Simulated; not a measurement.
The B1–H2 bond of CH7BO (SMILES BC.O) is stretched (multiplicity 1, the rest rigid).
Geometry at rest (charge 0, multiplicity 1):
| atom | x (Å) | y (Å) | z (Å) |
|---|---|---|---|
| B | 0.6723 | -0.2446 | -0.2317 |
| H | 1.3179 | -0.9794 | 0.4684 |
| H | 1.3260 | 0.5245 | -0.8949 |
| C | -0.6425 | -0.8307 | -0.9008 |
| H | -1.2709 | -0.0731 | -1.3842 |
| H | -1.2691 | -1.3956 | -0.2049 |
| H | -0.3490 | -1.5258 | -1.6952 |
| O | 0.0480 | 0.8538 | 1.0272 |
| H | -0.4528 | 1.5601 | 0.5970 |
| H | 0.8072 | 1.2659 | 1.4600 |

Cores are frozen in the correlated methods.

Run with an electronic-structure code (Gaussian basis) for Hartree–Fock, density functionals and correlated methods.

FIC-MRCISD+Q on CASSCF(2,2)/cc-pVDZ, total energies (hartree):

| R (Å) | CASSCF | MRCISD | weight c² of the reference |
|---|---|---|---|
| 1.203 | -141.495378 | -141.923819 | 0.88482 |
| 2.105 | -141.412040 | -141.831941 | 0.88579 |
| 3.849 | -141.344050 | -141.759424 | 0.88666 |

Q: Add the Davidson correction (E_MRCISD − E_CASSCF)(1 − c²)/c² and give the energies above the first point at the three levels.

A: 
Corrections (hartree): -0.055770, -0.054139, -0.053094. Above the first point (kcal/mol):
- R = 2.105 Å: CASSCF 52.3, MRCISD 57.7, with the correction 58.7
- R = 3.849 Å: CASSCF 95.0, MRCISD 103.2, with the correction 104.8

The program is an electronic-structure code.
